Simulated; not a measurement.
One start relaxed at several levels (unnamed code in def2-TZVP; the program runs unrestricted): [disilylmethane]+, multiplicity 2.

```xyz
11

Si     1.4391     0.7645     0.0332
C      0.2233    -0.7260    -0.1095
Si    -1.5800    -0.2709     0.0585
H      2.8047     0.2679    -0.1841
H      1.1247     1.6982    -1.0622
H      1.3162     1.3169     1.2978
H      0.4895    -1.4850     0.6658
H      0.3710    -1.2154    -1.0870
H     -1.9285     0.7478    -0.9576
H     -1.8252     0.3500     1.4087
H     -2.4349    -1.4481    -0.0635
```
Charge +1, spin multiplicity 2.

Saddle points are followed down their imaginary modes. Bonds are judged by distance (1.2 times the sum of covalent radii, 1.32 for bridging hydrogen, 1.5 where pieces are held stiffly; atoms across a flat four-ring of two O, N, S or halogen bridges, and doubly bridged s-block atoms, are not joined).

The multiplicity alone is fixed; the levels may sit in different spatial states.

```json
[
 {"level": "PBE", "first stationary point": "minimum", "lowering from it (kcal/mol)": "0.0", "final structure": "same bonds", "point group": "C2", "C–Si bonds (Å)": "1.964", "C–H bonds (Å)": "1.098", "Si–H bonds (Å)": "1.481 to 1.517", "lowest mode (cm⁻¹)": "111", "rough cost (core-s, shared machine)": "300"},
 {"level": "r2SCAN", "first stationary point": "first-order saddle, 124i cm⁻¹", "lowering from it (kcal/mol)": "0.6", "final structure": "same bonds", "point group": "C2", "C–Si bonds (Å)": "1.966", "C–H bonds (Å)": "1.091", "Si–H bonds (Å)": "1.470 to 1.500", "lowest mode (cm⁻¹)": "139", "rough cost (core-s, shared machine)": "700"},
 {"level": "B3LYP (VWN5)", "first stationary point": "first-order saddle, 93i cm⁻¹", "lowering from it (kcal/mol)": "0.3", "final structure": "same bonds", "point group": "C2", "C–Si bonds (Å)": "1.985", "C–H bonds (Å)": "1.090", "Si–H bonds (Å)": "1.467 to 1.494", "lowest mode (cm⁻¹)": "132", "rough cost (core-s, shared machine)": "700"},
 {"level": "PBE0", "first stationary point": "minimum", "lowering from it (kcal/mol)": "0.0", "final structure": "same bonds", "point group": "C2", "C–Si bonds (Å)": "___", "C–H bonds (Å)": "1.091", "Si–H bonds (Å)": "___", "lowest mode (cm⁻¹)": "___", "rough cost (core-s, shared machine)": "400"}
]
```

Estimate the withheld PBE0 entries.


- PBE0, C–Si bonds (Å): 1.970
- PBE0, Si–H bonds (Å): 1.472 to 1.499
- PBE0, lowest mode (cm⁻¹): 134

No other multiplicity that converged ends lower.
PBE: At the end point <S²> = 0.75.
r2SCAN, B3LYP (VWN5), PBE0: At the end point <S²> = 0.76.
